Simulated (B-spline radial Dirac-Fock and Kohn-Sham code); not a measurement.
**How the levels of mendelevium move as electrons are removed**

Calculated with a radial B-spline solver, using Dirac-Fock (average of configuration) total-energy differences with a finite nucleus, the Breit interaction including its frequency dependence, and self-energy and vacuum-polarisation corrections. Each ion is free and in its tabulated ground configuration. Correlation and solid-state effects are left out.

Reference: Md⁸²⁺, [Ar] 3d1, with K (1s) 153137.5 eV, L1 (2s) 35775.1 eV. Shifts from it, in eV (a dash: the subshell is empty, belongs to an open shell averaged over j, or its hole state is left out as unreliable):

```tsv
ion	configuration	K (1s)	L1 (2s)
Md⁸³⁺	[Ne] 3s2 3p6	+272.9	+261.8
Md⁸⁴⁺	[Ne] 3s2 3p5	+579.9	+515.5
Md⁸⁵⁺	[Ne] 3s2 3p4	+889.3	+770.9
Md⁸⁶⁺	[Ne] 3s2 3p3	?	?
Md⁸⁷⁺	[Ne] 3s2 3p2	+1515.3	+1286.6
Md⁸⁸⁺	[Ne] 3s2 3p1	+1831.9	+1546.9
Md⁸⁹⁺	[Ne] 3s2	+2150.8	+1808.9
Md⁹⁰⁺	[Ne] 3s1	–	–
Md⁹¹⁺	[He] 2s2 2p6	+2791.2	+2318.1
Md⁹²⁺	[He] 2s2 2p5	+3545.4	+2793.6
```

Q: Give the missing shifts for Md⁸⁶⁺.

A: K (1s) +1201.1, L1 (2s) +1027.9 (eV).
